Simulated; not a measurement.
Reactions of ClGeH5Sn (`[Cl][SnH2][GeH3]`).

Program: an electronic-structure code. Geometries: PBE0-D4/def2-TZVP. ΔE: electronic, gas phase. CCSD(T)/CBS adds triple-zeta CCSD(T) − MP2 to the extrapolated MP2 energy (def2 sets, frozen cores). Elements past krypton have def2 core potentials. For Ge, Sn outer-core shells are correlated without core-valence functions, which leaves a few kJ/mol of doubt a bond. Scalar relativity is left out up to krypton. Each species was taken in one conformer, which may not be the lowest.

(1) Order these by ΔE at CCSD(T)/CBS, lowest first. (Best estimate.)
A. `[Cl][SnH2][GeH3]` → `[Cl][SnH3]` + `[GeH2]`
B. `[Cl][SnH2][GeH3]` + `[SiH3]O[Si](Cl)(Cl)Cl` → `[Cl][SnH2][Si](Cl)(Cl)Cl` + `[SiH3][O][GeH3]`
C. `[Cl][SnH2][GeH3]` + `C=CB(Cl)CO` → `C=[CH][SnH2][Cl]` + `OC[B](Cl)[GeH3]`
D. `[Cl][SnH2][GeH3]` + `[NH2][GeH3]` → `[GeH3][NH][GeH3]` + `[Cl][SnH3]`
E. `[Cl][SnH2][GeH3]` + `CSB(F)Cl` → `C[S][SnH2][Cl]` + `F[B](Cl)[GeH3]`
F. `[Cl][SnH2][GeH3]` + `[SiH3]S` → `[SiH3][S][GeH3]` + `[Cl][SnH3]`

Largest T1 diagnostic: 0.013, for `F[B](Cl)[GeH3]`.

Results:

(1) F (+0.4 kcal/mol), D (+10.8 kcal/mol), E (+15.5 kcal/mol), C (+21.6 kcal/mol), B (+28.6 kcal/mol), A (+53.3 kcal/mol).

Wall times of runs on species here: PBE0-D4/def2-TZVP vibrational analysis (12 runs), 3 s to 5.9 min each. They ran on 2 to 4 threads of Arm Neoverse V1 or Intel Xeon Platinum 8488C (where recorded). Some shared hosts; development build.
